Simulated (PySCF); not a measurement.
Isomers of C2H4N2O. Gas-phase values, no solvent. One relaxed conformer stands for each flexible species; it need not be the lowest. Strings in code marks are SMILES.

Computed with PBE-D3(BJ)/def2-TZVP in PySCF 2.14.0. All candidates: neutral, multiplicity 1. Delta-SCF ions had no search for a lower state. Excitations are Tamm–Dancoff values on a coarser integration grid. The basis has no diffuse functions, so Rydberg states are missing or too high.

| Item | Result |
|---|---|
| HOMO | -6.20 eV |
| T1 excitation (TDA) | 4.25 eV |
| vertical ionisation energy (Delta-SCF) | 9.45 eV |

### Question
Identify which member has these values.
A. `[H]/N=C\N=C\O` (N–C–N–C torsion 180°, N–C–O–H torsion 0°)
B. `[H]/N=C/O/C=N/[H]` (N–C–O–C torsion -32°, C–O–C–N torsion -32°)
C. `[H]/N=C1/NCO1`

### Answer
B, `[H]/N=C/O/C=N/[H]` (N–C–O–C torsion -32°, C–O–C–N torsion -32°). The others give `[H]/N=C\N=C\O` (N–C–N–C torsion 180°, N–C–O–H torsion 0°): -6.40 eV, 3.88 eV, 9.85 eV; `[H]/N=C1/NCO1`: -5.95 eV, 5.36 eV, 9.27 eV
